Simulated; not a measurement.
`C=CC[SiH3]` + `[OH][Zn][O][SiH3]` → `[SiH3][O][Zn][O][SiH3]` + propene  (ligand exchange at the Si–C bond)

Isolated molecules relaxed with PBE0-D4/def2-TZVP; ΔE leaves out vibrations. CCSD(T)/CBS is the MP2 limit (def2-TZVPP, def2-QZVPP) plus CCSD(T) − MP2 in def2-TZVPP, frozen cores. DFT in def2-TZVPP. HSE06 is defined as in plane-wave codes. Scalar relativity is left out up to krypton. One conformer a species, not always the lowest.

Question: Is it downhill or uphill in electronic energy at CCSD(T)/CBS, and by how much? (Estimate.)

Answer: the program gave: Downhill: ΔE = -111.8 kJ/mol.

Question: What do these levels give: HSE06-D4, B2PLYP, PBE, MP2/def2-SVP, MP2/def2-TZVPP, MP2/CBS(def2)? (Estimate.)

Answer: The calculation gave: HSE06-D4 -101.6, B2PLYP -115.7, PBE -94.8, MP2/def2-SVP -125.7, MP2/def2-TZVPP -112.1, MP2/CBS(def2) -111.0 kJ/mol.

Largest T1 diagnostic among the species: 0.016.

The D4 term adds +3.7 kJ/mol with B3LYP and +2.1 kJ/mol with PBE0; it sums over pairs of atoms, weighted by their polarisabilities, and B3LYP, whose exchange is more repulsive, gets the larger term. From r2SCAN to r2SCAN0 (25 % exact exchange), in def2-TZVPP and without D4, ΔE moves by −4.7 kJ/mol. Leaving LDA and LC-ωPBE aside and taking each functional with its dispersion term where it has one, the values, not all of them listed here, spread over 32.5 kJ/mol, from BHLYP-D4 to revPBE-D4. LDA lies +3.1 kJ/mol from PBE without D4.

B3LYP here is the variant with VWN-RPA as its local correlation; programs differ in this.

Wall-clock times of runs on species here (8 to 12 atoms): revPBE-D4/def2-TZVPP single point (4 runs), 0.8 to 6.5 s each on 2 to 4 threads, plus one NVIDIA H100 GPU for one of the runs; PBE0-D4/def2-TZVP vibrational analysis (4 runs), 38 s to 3.1 min each on 2 to 4 threads, plus one NVIDIA H100 GPU for one of the runs. They ran on various AMD EPYC and Arm Neoverse processors (where recorded). Some hosts and some GPUs were shared, so the times are rough. The program was a development build.
